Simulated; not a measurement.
Reactions of `[SeH][SiH2][TeH]`.

Isolated molecules relaxed with PBE0-D4/def2-TZVP; ΔE leaves out vibrations. CCSD(T)/CBS is the MP2 limit (def2-TZVPP, def2-QZVPP) plus CCSD(T) − MP2 in def2-TZVPP, frozen cores. This one scheme is used for every species. def2 core potentials past Kr. For Sb, Se, Te outer-core shells are correlated without core-valence functions, which leaves a few kJ/mol of doubt a bond. Scalar relativity is left out up to krypton. Each species was taken in one conformer, which may not be the lowest.

Task: Order these by ΔE at CCSD(T)/CBS, lowest first. (An estimate is asked.)
A. `[SeH][SiH2][TeH]` + `FB1CS1` → `[TeH]B1CS1` + `F[SiH2][SeH]`
B. `[SeH][SiH2][TeH]` + `CC[SiH3]` → `CC[SiH2][SeH]` + `[SiH3][TeH]`
C. `[SeH][SiH2][TeH]` + `[SbH3]` → `[SbH2][TeH]` + `[SiH3][SeH]`
D. `[SeH][SiH2][TeH]` + PH₃ → `P[TeH]` + `[SiH3][SeH]`
E. `[SeH][SiH2][TeH]` + `COC` → `COC[SeH]` + `[SiH3][TeH]`
F. `[SeH][SiH2][TeH]` + `PP` → `P[TeH]` + `P[SiH2][SeH]`

Result: A (-28.2 kJ/mol), C (-19.0 kJ/mol), B (-3.5 kJ/mol), F (+7.9 kJ/mol), D (+32.1 kJ/mol), E (+99.5 kJ/mol).

Largest T1 diagnostic: 0.014, for `FB1CS1`.

Wall-clock times of runs on species here (4 to 12 atoms): PBE0-D4/def2-TZVPP single point (16 runs), 0.35 to 4.5 s each; PBE0-D4/def2-TZVP vibrational analysis (14 runs), 3.5 s to 2.6 min each. They ran on 2 to 4 threads of various Arm Neoverse and Intel Xeon processors (where recorded). Some hosts were shared, so the times are rough. The program was a development build.
